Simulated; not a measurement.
Results of a calculation; reference values are marked as such.
Species: Cf III. Configuration: [Rn] 5f10.

Level of theory: Dirac Kohn-Sham, PBE, spin-unpolarised, spherical densities, finite nucleus; open shells fill j = l - 1/2 first; Fermi nuclear charge, rms radius 5.84 fm (estimated from 0.836 A^(1/3) + 0.57 fm) (a radial shooting solver on a logarithmic mesh with Libxc functionals).

Energy parts (hartree):
part                       energy
total                 -33074.9574
kinetic                41980.6936
electron-nucleus      -86697.3824
Hartree                12180.7188
exchange-correlation    -538.9874

Orbitals (lengths in bohr, moments of r in powers of bohr; <r^-3> diverges for s and p1/2; r(max) is where P^2 peaks; r(90%) holds 90 % of the orbital's charge):
orbital,occ.,eigenvalue (hartree),r(max),r(90%),<r^-3>,<r>
1s1/2,2,-4965.589,0.007213,0.0231,-,0.01240
2s1/2,2,-950.7825,0.04398,0.0814,-,0.05117
2p1/2,2,-920.1643,0.03075,0.0700,-,0.04100
2p3/2,4,-726.6488,0.04050,0.0848,44570,0.05208
3s1/2,2,-245.1250,0.1246,0.198,-,0.1336
3p1/2,2,-230.8440,0.1148,0.190,-,0.1250
3p3/2,4,-185.5211,0.1340,0.217,11370,0.1448
3d3/2,4,-162.9132,0.1025,0.193,2037,0.1244
3d5/2,6,-154.0703,0.1075,0.201,1506,0.1301
4s1/2,2,-65.03276,0.2764,0.414,-,0.2887
4p1/2,2,-58.40860,0.2716,0.414,-,0.2858
4p3/2,4,-46.22027,0.3081,0.467,3108,0.3240
4d3/2,4,-35.70838,0.2949,0.471,529.7,0.3182
4d5/2,6,-33.52050,0.3050,0.486,380.3,0.3293
4f5/2,6,-19.67209,0.2557,0.482,97.58,0.3132
4f7/2,8,-19.07253,0.2600,0.489,90.52,0.3185
5s1/2,2,-15.17667,0.5649,0.832,-,0.5903
5p1/2,2,-12.47255,0.5772,0.866,-,0.6091
5p3/2,4,-9.37873,0.6505,0.980,784.1,0.6898
5d3/2,4,-5.40989,0.6916,1.10,113.6,0.7585
5d5/2,6,-4.95040,0.7149,1.14,80.03,0.7864
5f5/2,6,-0.69367,0.8645,1.89,10.27,1.167
5f7/2,4,-0.63417,0.8830,1.98,9.149,1.211
6s1/2,2,-2.57020,1.191,1.86,-,1.307
6p1/2,2,-1.77600,1.293,2.11,-,1.458
6p3/2,4,-1.29996,1.508,2.50,111.9,1.724

The highest occupied level is 5f7/2 at -17.257 eV. The electron density at the nucleus is 1.028e+07 e/bohr^3. For comparison, the ionisation energy in NIST's Atomic Spectra Database is 22.4 eV (semi-empirical). In exact Kohn-Sham theory the highest level is minus the ionisation energy, but local and semilocal functionals leave it too shallow, through self-interaction and a potential that decays too fast; potentials with the right tail come closer. Summed over all electrons, <r^2> = 54.12 bohr^2, which gives a Langevin (diamagnetic) susceptibility term of -42.9 x 10^-6 cm^3/mol. The density falls to 0.001 e/bohr^3 at r = 3.60 bohr.

Beside tabulated values, note that spin-unpolarised runs miss the spin-polarisation part of the exchange energy of open shells.

Run time: the calculation behind this took 0.19 s on one thread (processor not recorded).
